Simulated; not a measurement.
## Nudged elastic band run: BrClH4OSi

input.yaml

```yaml
crystal:
  periodic: [false, false, false]
  atoms:
    - { symbol: Si, position_ang: [0.041246, -0.370457, -1.139998] }
    - { symbol: Br, position_ang: [2.110645, -0.172458, -0.341539] }
    - { symbol: H, position_ang: [0.196189, -0.655889, -2.588724] }
    - { symbol: H, position_ang: [-0.698162, -1.433608, -0.430448] }
    - { symbol: Cl, position_ang: [-0.95133, 1.441737, -1.014395] }
    - { symbol: H, position_ang: [0.501999, 0.190793, 2.012671] }
    - { symbol: O, position_ang: [-0.442361, 0.059453, 1.867825] }
    - { symbol: H, position_ang: [-0.758327, 0.940329, 1.63451] }
basis:
  gaussian: { orbitals: def2-SVP }
hamiltonian:
  xc: pbe0
neb:
  order_check: false
  images: 5
  f_tol: 0.03
  max_iterations: 60
  spring: 0.1
  final_atoms:
    - { symbol: Si, position_ang: [-0.58969089, -0.07499354, -0.98626942] }
    - { symbol: Br, position_ang: [1.95566341, -1.02323396, 2.63469121] }
    - { symbol: H, position_ang: [-0.23022279, 0.55466843, -2.28329798] }
    - { symbol: H, position_ang: [-0.29443437, -1.52356949, -0.93248256] }
    - { symbol: Cl, position_ang: [-2.60688358, 0.23521679, -0.69695201] }
    - { symbol: H, position_ang: [1.22232914, -0.31848954, 1.61487822] }
    - { symbol: O, position_ang: [0.28992298, 0.59798655, 0.26085829] }
    - { symbol: H, position_ang: [0.2532151, 1.55231475, 0.38847625] }
  initial_path:
    images:
      - { positions_ang: [[0.041246, -0.370457, -1.139998], [2.110645, -0.172458, -0.341539], [0.196189, -0.655889, -2.588724], [-0.698162, -1.433608, -0.430448], [-0.95133, 1.441737, -1.014395], [0.501999, 0.190793, 2.012671], [-0.442361, 0.059453, 1.867825], [-0.758327, 0.940329, 1.63451]] }
      - { positions_ang: [[-0.06199082, -0.32772675, -1.02223203], [2.09532309, -0.48437606, -0.1374329], [0.3370767, -0.22353549, -2.23080999], [-0.67023779, -1.50193985, -0.50814767], [-1.32754466, 1.16358537, -1.0750097], [0.62084504, 0.11023371, 1.8244055], [-0.39067717, 0.17952312, 1.63515037], [-0.60289538, 1.08413594, 1.51397843]] }
      - { positions_ang: [[-0.16522765, -0.28499649, -0.90446605], [2.08000117, -0.79629412, 0.06667319], [0.47796439, 0.20881801, -1.87289599], [-0.64231357, -1.57027169, -0.58584734], [-1.70375932, 0.88543375, -1.13562441], [0.73969107, 0.02967441, 1.63614], [-0.33899334, 0.29959324, 1.40247573], [-0.44746376, 1.22794289, 1.39344686]] }
      - { positions_ang: [[-0.26846447, -0.24226624, -0.78670008], [2.06467926, -1.10821217, 0.27077929], [0.61885209, 0.64117152, -1.51498198], [-0.61438936, -1.63860354, -0.66354701], [-2.07997398, 0.60728212, -1.19623911], [0.85853711, -0.05088488, 1.44787449], [-0.28730951, 0.41966336, 1.1698011], [-0.29203214, 1.37174983, 1.27291529]] }
      - { positions_ang: [[-0.37553994, -0.18650867, -0.85322319], [2.02834064, -1.0798861, 1.05874993], [0.33582713, 0.61233715, -1.77108731], [-0.50773769, -1.60025886, -0.75319219], [-2.25561051, 0.48326034, -1.02981008], [0.97980112, -0.14008644, 1.5035424], [-0.09489868, 0.47910443, 0.86682016], [-0.11028306, 1.43193814, 0.97810228]] }
      - { positions_ang: [[-0.48261542, -0.1307511, -0.91974631], [1.99200203, -1.05156003, 1.84672057], [0.05280217, 0.58350279, -2.02719265], [-0.40108603, -1.56191417, -0.84283737], [-2.43124705, 0.35923857, -0.86338104], [1.10106513, -0.22928799, 1.55921031], [0.09751215, 0.53854549, 0.56383923], [0.07146602, 1.49212645, 0.68328926]] }
      - { positions_ang: [[-0.58969089, -0.07499354, -0.98626942], [1.95566341, -1.02323396, 2.63469121], [-0.23022279, 0.55466843, -2.28329798], [-0.29443437, -1.52356949, -0.93248256], [-2.60688358, 0.23521679, -0.69695201], [1.22232914, -0.31848954, 1.61487822], [0.28992298, 0.59798655, 0.26085829], [0.2532151, 1.55231475, 0.38847625]] }
```

Command:

```bash
$ dft run input.yaml --threads 2 --pin off --max-ram 3072MiB --backend cpu --events-out ev --progress --plain --runs-dir out
```

Output, in part (warnings, iteration lines, the closing report on the highest movable image, with atoms numbered from 0):

```
NEB end point (image 0): max|allowed force component| = 1.361e-2 eV/Å (the criterion of neb.relax_end_points is 1.000e-2)
NEB end point (image 6): max|allowed force component| = 8.493e-3 eV/Å (the criterion of neb.relax_end_points is 1.000e-2)
NEB iter   1: max|band force component| = 6.324e0 eV/Å  barrier→ = 2.2908 eV  barrier← = 2.3742 eV  Δτ_max = 0.2000 Å  (175 SCF iters)
NEB iter   2: max|band force component| = 3.187e0 eV/Å  barrier→ = 0.9717 eV  barrier← = 1.0551 eV  Δτ_max = 0.1993 Å  (140 SCF iters)
NEB iter   3: max|band force component| = 9.385e-1 eV/Å  barrier→ = 0.6312 eV  barrier← = 0.7146 eV  Δτ_max = 0.1402 Å  (138 SCF iters)
NEB iter   4: max|band force component| = 6.872e-1 eV/Å  barrier→ = 0.5700 eV  barrier← = 0.6534 eV  Δτ_max = 0.1613 Å  (136 SCF iters)
NEB iter   5: max|band force component| = 5.177e-1 eV/Å  barrier→ = 0.5713 eV  barrier← = 0.6547 eV  Δτ_max = 0.1030 Å  (133 SCF iters)
NEB iter   6: max|band force component| = 3.832e-1 eV/Å  barrier→ = 0.5293 eV  barrier← = 0.6127 eV  CI = image 2  Δτ_max = 0.0877 Å  (136 SCF iters)
NEB iter   7: max|band force component| = 7.215e-1 eV/Å  barrier→ = 0.5142 eV  barrier← = 0.5976 eV  CI = image 2  Δτ_max = 0.0440 Å  (138 SCF iters)
NEB iter   8: max|band force component| = 7.371e-1 eV/Å  barrier→ = 0.5128 eV  barrier← = 0.5962 eV  CI = image 2  Δτ_max = 0.0220 Å  (132 SCF iters)
NEB iter   9: max|band force component| = 5.895e-1 eV/Å  barrier→ = 0.5074 eV  barrier← = 0.5908 eV  CI = image 2  Δτ_max = 0.0219 Å  (126 SCF iters)
NEB iter  10: max|band force component| = 5.393e-1 eV/Å  barrier→ = 0.5037 eV  barrier← = 0.5871 eV  CI = image 2  Δτ_max = 0.0434 Å  (135 SCF iters)
NEB iter  11: max|band force component| = 4.310e-1 eV/Å  barrier→ = 0.4965 eV  barrier← = 0.5799 eV  CI = image 2  Δτ_max = 0.0867 Å  (125 SCF iters)
NEB iter  12: max|band force component| = 2.629e-1 eV/Å  barrier→ = 0.4926 eV  barrier← = 0.5760 eV  CI = image 2  Δτ_max = 0.0883 Å  (129 SCF iters)
NEB iter  13: max|band force component| = 3.491e-1 eV/Å  barrier→ = 0.4884 eV  barrier← = 0.5718 eV  CI = image 2  Δτ_max = 0.0439 Å  (123 SCF iters)
NEB iter  14: max|band force component| = 2.106e-1 eV/Å  barrier→ = 0.4885 eV  barrier← = 0.5719 eV  CI = image 2  Δτ_max = 0.0439 Å  (126 SCF iters)
NEB iter  15: max|band force component| = 1.606e-1 eV/Å  barrier→ = 0.4886 eV  barrier← = 0.5720 eV  CI = image 2  Δτ_max = 0.0439 Å  (117 SCF iters)
NEB iter  16: max|band force component| = 1.448e-1 eV/Å  barrier→ = 0.4922 eV  barrier← = 0.5756 eV  CI = image 2  Δτ_max = 0.0438 Å  (124 SCF iters)
NEB iter  17: max|band force component| = 1.420e-1 eV/Å  barrier→ = 0.4963 eV  barrier← = 0.5797 eV  CI = image 2  Δτ_max = 0.0439 Å  (125 SCF iters)
NEB iter  18: max|band force component| = 1.385e-1 eV/Å  barrier→ = 0.5050 eV  barrier← = 0.5884 eV  CI = image 2  Δτ_max = 0.0435 Å  (124 SCF iters)
NEB iter  19: max|band force component| = 1.264e-1 eV/Å  barrier→ = 0.5180 eV  barrier← = 0.6014 eV  CI = image 2  Δτ_max = 0.0438 Å  (125 SCF iters)
NEB iter  20: max|band force component| = 2.313e-1 eV/Å  barrier→ = 0.5403 eV  barrier← = 0.6237 eV  CI = image 2  Δτ_max = 0.0219 Å  (131 SCF iters)
NEB iter  21: max|band force component| = 2.073e-1 eV/Å  barrier→ = 0.5491 eV  barrier← = 0.6325 eV  CI = image 2  Δτ_max = 0.0438 Å  (123 SCF iters)
NEB iter  22: max|band force component| = 3.276e-1 eV/Å  barrier→ = 0.5705 eV  barrier← = 0.6539 eV  CI = image 2  Δτ_max = 0.0219 Å  (121 SCF iters)
NEB iter  23: max|band force component| = 3.133e-1 eV/Å  barrier→ = 0.5770 eV  barrier← = 0.6604 eV  CI = image 2  Δτ_max = 0.0441 Å  (122 SCF iters)
NEB iter  24: max|band force component| = 3.095e-1 eV/Å  barrier→ = 0.5841 eV  barrier← = 0.6675 eV  CI = image 2  Δτ_max = 0.0721 Å  (121 SCF iters)
NEB iter  25: max|band force component| = 2.349e-1 eV/Å  barrier→ = 0.5729 eV  barrier← = 0.6563 eV  CI = image 2  Δτ_max = 0.0880 Å  (124 SCF iters)
NEB iter  26: max|band force component| = 1.577e-1 eV/Å  barrier→ = 0.5643 eV  barrier← = 0.6477 eV  CI = image 2  Δτ_max = 0.0311 Å  (120 SCF iters)
NEB iter  27: max|band force component| = 1.401e-1 eV/Å  barrier→ = 0.5588 eV  barrier← = 0.6422 eV  CI = image 2  Δτ_max = 0.0540 Å  (122 SCF iters)
NEB iter  28: max|band force component| = 1.144e-1 eV/Å  barrier→ = 0.5564 eV  barrier← = 0.6398 eV  CI = image 2  Δτ_max = 0.0317 Å  (126 SCF iters)
NEB iter  29: max|band force component| = 9.283e-2 eV/Å  barrier→ = 0.5529 eV  barrier← = 0.6363 eV  CI = image 2  Δτ_max = 0.0566 Å  (112 SCF iters)
NEB iter  30: max|band force component| = 1.375e-1 eV/Å  barrier→ = 0.5465 eV  barrier← = 0.6299 eV  CI = image 2  Δτ_max = 0.0282 Å  (132 SCF iters)
NEB iter  31: max|band force component| = 9.484e-2 eV/Å  barrier→ = 0.5435 eV  barrier← = 0.6269 eV  CI = image 2  Δτ_max = 0.0486 Å  (118 SCF iters)
NEB iter  32: max|band force component| = 1.498e-1 eV/Å  barrier→ = 0.5433 eV  barrier← = 0.6267 eV  CI = image 2  Δτ_max = 0.0244 Å  (117 SCF iters)
NEB iter  33: max|band force component| = 4.930e-2 eV/Å  barrier→ = 0.5431 eV  barrier← = 0.6265 eV  CI = image 2  Δτ_max = 0.0177 Å  (108 SCF iters)
NEB iter  34: max|band force component| = 4.272e-2 eV/Å  barrier→ = 0.5428 eV  barrier← = 0.6262 eV  CI = image 2  Δτ_max = 0.0071 Å  (108 SCF iters)
NEB iter  35: max|band force component| = 2.986e-2 eV/Å  barrier→ = 0.5428 eV  barrier← = 0.6262 eV  CI = image 2  Δτ_max = 0.0000 Å  (231 SCF iters)
Total energy: -92526.44129864 eV, -3400.2840010506 hartree
Atom 0 at    -0.278229    -0.216093    -0.666773 Å, force     0.008638    -0.009378     0.008903 eV/Å
Atom 1 at     2.123001    -1.063573     0.423251 Å, force     0.005603     0.005719    -0.002611 eV/Å
Atom 2 at     0.615108     0.464287    -1.619086 Å, force     0.003595    -0.000758     0.001743 eV/Å
Atom 3 at    -0.623155    -1.644308    -0.722564 Å, force    -0.009116     0.004848    -0.002427 eV/Å
Atom 4 at    -2.105787     0.782798    -0.978762 Å, force    -0.004845    -0.003120    -0.000922 eV/Å
Atom 5 at     0.859278     0.054257     1.257389 Å, force     0.022820    -0.019250     0.008644 eV/Å
Atom 6 at    -0.145018     0.362676     1.043233 Å, force    -0.028632     0.022677    -0.021582 eV/Å
Atom 7 at    -0.445299     1.259855     1.263214 Å, force     0.001937    -0.000737     0.008252 eV/Å
Dipole moment:    -0.417198     0.536832     0.217272 e Å
```

It converged. The order of the stationary point at the top wasn't checked. The orbitals stay closed-shell, which can raise the energy where a bond breaks towards radicals; this wasn't checked here.

Final band (atoms are numbered from 1 in the order of the input):

| image | path coordinate (Å) | energy (kcal/mol) | Si1–Br2 (Å) | H6–O7 (Å) | Si1–O7 (Å) |
| --- | --- | --- | --- | --- | --- |
| 0 | 0.00 | 0.0 | 2.23 | 0.96 | 3.08 |
| 1 | 1.44 | 9.6 | 2.34 | 0.97 | 2.11 |
| 2 | 2.88 | 12.5 | 2.77 | 1.07 | 1.81 |
| 3 | 3.83 | 0.0 | 3.51 | 1.78 | 1.68 |
| 4 | 4.77 | -1.5 | 4.16 | 1.90 | 1.67 |
| 5 | 5.71 | -1.8 | 4.45 | 1.89 | 1.67 |
| 6 | 6.64 | -1.9 | 4.53 | 1.88 | 1.67 |

The run took 8.3 min on 2 threads of Arm Neoverse V1, on a shared host, peak memory 0.23 GiB.
